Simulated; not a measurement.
Reaction (cleavage of the Si–Al bond): `[CH3][Al]([OH])[SiH3]` + `N=C(O)F` → `N=C(F)O[SiH3]` + `[CH3][AlH][OH]`

Isolated molecules relaxed with PBE0-D4/def2-TZVP; ΔE leaves out vibrations. CCSD(T)/CBS is the MP2 limit (def2-TZVPP, def2-QZVPP) plus CCSD(T) − MP2 in def2-TZVPP, frozen cores. DFT in def2-TZVPP. B3LYP here is the variant with VWN-RPA as its local correlation; programs differ in this. Each species was taken in one conformer, which may not be the lowest.

Problem. Is it downhill or uphill in electronic energy at CCSD(T)/CBS, and by how much? (An estimate is asked.)

Solution. The program gave: Downhill: ΔE = -58.1 kJ/mol.

Problem. What do these levels give: BLYP-D4, B3LYP-D4, r2SCANh-D4, BHLYP-D4, CAM-B3LYP-D4, B2PLYP, PBE, r2SCAN, PBE0, r2SCAN0, MP2/def2-TZVPP, HF/def2-QZVPP? (Best estimate.)

Solution. The program gave: BLYP-D4 -54.2, B3LYP-D4 -57.3, r2SCANh-D4 -50.0, BHLYP-D4 -65.2, CAM-B3LYP-D4 -63.3, B2PLYP -60.5, PBE -30.2, r2SCAN -49.0, PBE0 -36.9, r2SCAN0 -51.3, MP2/def2-TZVPP -64.9, HF/def2-QZVPP -78.7 kJ/mol.

Problem. What do rigid-rotor, harmonic-oscillator terms from PBE0-D4/def2-TZVP frequencies (298.15 K, 1 bar) make of the CCSD(T)/CBS value? (An estimate is asked.)

Solution. Computed: ΔZPE = -7.8 kJ/mol, ΔH = -67.0 kJ/mol, ΔS = -12 J/(mol·K), ΔG = -63.4 kJ/mol. Modes under 50 cm⁻¹ make the entropy rough.

Largest T1 diagnostic among the species: 0.013.

From BLYP to BHLYP (50 % exact exchange), in def2-TZVPP and without D4, ΔE moves by −14.8 kJ/mol. At CCSD(T), def2-SVP lies +15.5 kJ/mol from the extrapolated value and def2-TZVPP +2.1 kJ/mol.

Wall times of runs on species here (6 to 11 atoms): BLYP-D4/def2-TZVPP single point (4 runs), 1 to 4.6 s each; BHLYP-D4/def2-TZVPP single point (4 runs), 1.4 to 11 s each; MP2/def2-QZVPP single point (4 runs), 6.5 to 57 s each; PBE0-D4/def2-TZVP vibrational analysis (4 runs), 36 s to 3.4 min each. They ran on 2 threads of Arm Neoverse V2 or Intel Xeon Platinum 8488C (where recorded). Some hosts were shared with other jobs. The program was a development build.
